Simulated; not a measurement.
The numbers below are computed, except where a source is named.
All-electron atom: Nb2+ in [Ar] 3d10 4s1 4p6 4d3 5d1 (not the ground configuration).

Level of theory: scalar-relativistic Kohn-Sham, OLYP, spin-polarised, spherical densities, point nucleus; open shells are filled with parallel spins first (spin-orbit coupling, left out, can overturn this in heavy ions) (a radial shooting solver on a logarithmic mesh with Libxc functionals).

Energy parts (eV):
part                       energy
total                 -103889.693
kinetic                106970.894
electron-nucleus      -249230.279
Hartree                 41622.171
exchange-correlation    -3252.480

Orbitals (lengths in bohr, moments of r in powers of bohr; r(90%) holds 90 % of the orbital's charge):
\begin{tabular}{lrrr}
orbital & occ. & eigenvalue (eV) & r(90%) \\ \hline
1s up & 1 & -18836.66 & 0.0647 \\
1s down & 1 & -18836.43 & 0.0647 \\
2s up & 1 & -2662.924 & 0.244 \\
2s down & 1 & -2662.325 & 0.244 \\
2p up & 3 & -2381.378 & 0.224 \\
2p down & 3 & -2380.885 & 0.224 \\
3s up & 1 & -469.1837 & 0.655 \\
3s down & 1 & -468.7621 & 0.654 \\
3p up & 3 & -377.1117 & 0.673 \\
3p down & 3 & -376.6253 & 0.672 \\
3d up & 5 & -226.7840 & 0.692 \\
3d down & 5 & -226.0888 & 0.690 \\
4s up & 1 & -86.7859 & 1.65 \\
4s down & 0 & -82.8918 & 1.65 \\
4p up & 3 & -62.2362 & 1.85 \\
4p down & 3 & -58.3624 & 1.86 \\
4d up & 3 & -27.2919 & 2.51 \\
4d down & 0 & -24.2062 & 2.75 \\
5s down & 0 & -20.5918 & 4.07 \\
5s up & 0 & -20.5364 & 4.15 \\
5p up & 0 & -15.1399 & 5.02 \\
5d up & 1 & -8.9233 & 6.97 \\
4f up & 0 & -6.3611 & 7.76 \\
\end{tabular}

The highest occupied level is 5d up at -8.923 eV. The configuration is held as typed, so some empty levels lie below it. The density falls to 0.001 e/bohr^3 at r = 4.81 bohr.

The run behind this needed 0.37 s (wall time) on one thread (processor not recorded).
